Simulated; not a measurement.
`ClB(Cl)B(Cl)Cl` + `N=C=O` → `O=C=NB(Cl)Cl` + `ClBCl` at 298.15 K and 1 bar (cleavage of the B–B bond).

Calculated with an electronic-structure code (gas phase, PBE0-D4/def2-TZVP geometries, no zero-point term in ΔE). CCSD(T)/CBS is the MP2 limit (def2-TZVPP, def2-QZVPP) plus CCSD(T) − MP2 in def2-TZVPP, frozen cores. This one scheme is used for every species. Each species was taken in one conformer, which may not be the lowest.

```json
{"species": "`ClB(Cl)B(Cl)Cl`", "CCSD(T)/CBS energy (Eh)": "-1888.85539", "H − E (kJ/mol)": "56.4", "S (J/(mol·K))": "370.5"}
{"species": "`N=C=O`", "CCSD(T)/CBS energy (Eh)": "-168.51995", "H − E (kJ/mol)": "67.5", "S (J/(mol·K))": "238.3"}
{"species": "`O=C=NB(Cl)Cl`", "CCSD(T)/CBS energy (Eh)": "-1112.39409", "H − E (kJ/mol)": "72.7", "S (J/(mol·K))": "345.7"}
{"species": "`ClBCl`", "CCSD(T)/CBS energy (Eh)": "-945.02167", "H − E (kJ/mol)": "50.8", "S (J/(mol·K))": "268.0"}
```

H − E and S are ideal-gas, rigid-rotor, harmonic terms from PBE0-D4/def2-TZVP, for one conformer and one mirror image of each species. 1 Eh = 2625.50 kJ/mol, R = 8.31446 J/(mol·K).

Question: By hand: ΔE, ΔH, ΔS and ΔG.

Answer: ΔE = (-1112.39409) + (-945.02167) − (-1888.85539) − (-168.51995) = -0.04042 Eh = -106.1 kJ/mol. Δ(H − E) = 72.7 + 50.8 − 56.4 − 67.5 = -0.4, so ΔH = -106.5 kJ/mol. ΔS = 345.7 + 268.0 − 370.5 − 238.3 = 4.9 J/(mol·K). ΔG = -106.5 − 298.15 × (4.9)/1000 = -108.0 kJ/mol.

Question: By hand: the equilibrium constant, and the temperature at which ΔG would vanish if ΔH and ΔS stayed fixed.

Answer: log₁₀ K = −ΔG/(RT ln 10) = 18.9. ΔH and −TΔS have one sign here, so there is no such temperature.

The number of gas molecules stays the same, so ΔS is small and ΔH decides. A doubt of 5 kJ/mol in ΔE shifts log₁₀ K by 0.9 here. Other conformers and mirror images would add mixing entropy, several J/(mol·K) or more a flexible species. Modes under 60 cm⁻¹, often nearly free rotors, make the harmonic entropy too high. These are equilibria of isolated gas molecules and say nothing of rates. Largest T1 diagnostic: 0.018 (customary marks: 0.02 for closed shells, 0.045 for open ones).

ΔS is within the doubt of such terms, so its sign, and with it that verdict, could turn.

Wall-clock times of runs on species here (4 to 6 atoms): PBE0-D4/def2-TZVPP single point (4 runs), 1.1 to 3.9 s each on 2 to 4 threads; MP2/def2-QZVPP single point (2 runs), 9.5 to 21 s each on 4 threads; CCSD(T)/def2-QZVPP single point (2 runs), 5 to 28 s each on 2 threads, plus one NVIDIA H100 GPU for one of the runs; CCSD(T)/def2-TZVPP single point (4 runs), 3.2 to 66 s each on 2 to 4 threads; PBE0-D4/def2-TZVP relaxation (4 runs), 8 s to 1.8 min each on 2 to 4 threads; PBE0-D4/def2-TZVP vibrational analysis (4 runs), 13 to 69 s each on 2 to 4 threads. They ran on various AMD EPYC and Arm Neoverse processors (where recorded). Some hosts and some GPUs were shared, so the times are rough. The program was a development build.
